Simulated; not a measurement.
Ds I, configuration [Rn] 5f14 6d9 6f1 (a chosen configuration; the ground configuration is not known).

All-electron calculation, Dirac Kohn-Sham, PBE, spin-unpolarised, spherical densities, finite nucleus; open shells are shared between the two j in proportion to 2j + 1; Fermi nuclear charge, rms radius 6.05 fm (estimated from 0.836 A^(1/3) + 0.57 fm). Program: a radial shooting solver on a logarithmic mesh with Libxc functionals.

Energy parts (hartree):
total: -45061.5091
kinetic: 63025.8632
electron-nucleus: -123573.5832
Hartree: 16163.6102
exchange-correlation: -677.3992

Orbitals (lengths in bohr, moments of r in powers of bohr):
orbital,occ.,eigenvalue (hartree),<1/r>
1s1/2,2,-6695.655,177.5
2s1/2,2,-1348.175,47.25
2p1/2,2,-1312.988,47.81
2p3/2,4,-953.4180,28.13
3s1/2,2,-359.2129,16.63
3p1/2,2,-341.9365,16.67
3p3/2,4,-255.3923,11.44
3d3/2,4,-228.1327,11.34
3d5/2,6,-212.9977,10.53
4s1/2,2,-101.4165,7.087
4p1/2,2,-92.98844,7.011
4p3/2,4,-68.52624,5.230
4d3/2,4,-55.34887,5.062
4d5/2,6,-51.31932,4.774
4f5/2,6,-34.00491,4.557
4f7/2,8,-32.82895,4.449
5s1/2,2,-25.75699,3.264
5p1/2,2,-22.03041,3.162
5p3/2,4,-15.14702,2.471
5d3/2,4,-9.70389,2.265
5d5/2,6,-8.71864,2.146
5f5/2,6,-2.37483,1.751
5f7/2,8,-2.17802,1.704
6s1/2,2,-4.54768,1.427
6p1/2,2,-3.25357,1.311
6p3/2,4,-1.91477,1.009
6d3/2,3.6,-0.51003,0.7257
6d5/2,5.4,-0.41713,0.6671
6f5/2,0.428571,-0.01593,0.06385
6f7/2,0.571429,-0.01593,0.06384

The highest occupied level is 6f7/2 at -0.433 eV. Summed over all electrons, <r^2> = 392.8 bohr^2, which gives a Langevin (diamagnetic) susceptibility term of -311 x 10^-6 cm^3/mol. The density falls to 0.001 e/bohr^3 at r = 4.09 bohr. The electron density at the nucleus is 2.917e+07 e/bohr^3.

Run time: the run behind this took 0.24 s of wall time on one thread (processor not recorded).
